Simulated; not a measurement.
Reactions of CH₅BClIn (`C[B](Cl)[InH2]`).

Calculated with an electronic-structure code (gas phase, PBE0-D4/def2-TZVP geometries, no zero-point term in ΔE). CBS: MP2 limit from def2 TZ/QZ plus the TZ coupled-cluster correction, frozen cores. This one scheme is used for every species, atoms too. No spin–orbit coupling; open shells (•) take unrestricted orbitals. Spin–orbit coupling would lower the free atoms: a little for B, C, Cl; strongly for In. Elements past krypton have def2 core potentials. Bonds to Ge, In are less sure, by a few kJ/mol each and by 10 to 20 or more in all where they break to atoms, as the def2 sets lack core-valence functions. Scalar relativity is left out up to krypton. Each species was taken in one conformer, which may not be the lowest.

Task: Order these by ΔE at CCSD(T)/CBS, lowest first. (Best estimate.)
A. `C[B](Cl)[InH2]` + H₂ → `C[BH][InH2]` + HCl
B. `C[B](Cl)[InH2]` → B• + C• + Cl• + 5 H• + In•
C. `C[B](Cl)[InH2]` → `C[B]Cl`• + `[InH2]`•
D. `C[B](Cl)[InH2]` + `C[S][AlH][OH]` → `C[S][AlH][O][InH2]` + `CBCl`
E. `C[B](Cl)[InH2]` + H₂S → `[SH][InH2]` + `CBCl`
F. `C[B](Cl)[InH2]` + NH₃ → `CB(N)Cl` + `[InH3]`
G. `C[B](Cl)[InH2]` + `C[NH][GeH3]` → `C[N]([GeH3])[InH2]` + `CBCl`
H. `C[B](Cl)[InH2]` + silanol → `CB(Cl)O[SiH3]` + `[InH3]`

Result: H (-35.7 kcal/mol), F (-32.3 kcal/mol), E (-27.6 kcal/mol), D (-17.3 kcal/mol), G (-12.6 kcal/mol), A (+20.4 kcal/mol), C (+70.6 kcal/mol), B (+665.3 kcal/mol).

Largest T1 diagnostic: 0.018, for `[InH2]`•.

Wall times of runs on species here (2 to 12 atoms): PBE0-D4/def2-TZVP relaxation (18 runs), 0.15 s to 3.1 min each on 2 to 4 threads, plus one NVIDIA H100 GPU for 2 of the runs; PBE0-D4/def2-TZVP vibrational analysis (18 runs), 0.15 s to 3 min each on 2 to 4 threads, plus one NVIDIA H100 GPU for 2 of the runs. They ran on various AMD EPYC, Arm Neoverse and Intel Xeon processors (where recorded). Some hosts and some GPUs were shared, and the program was a development build.
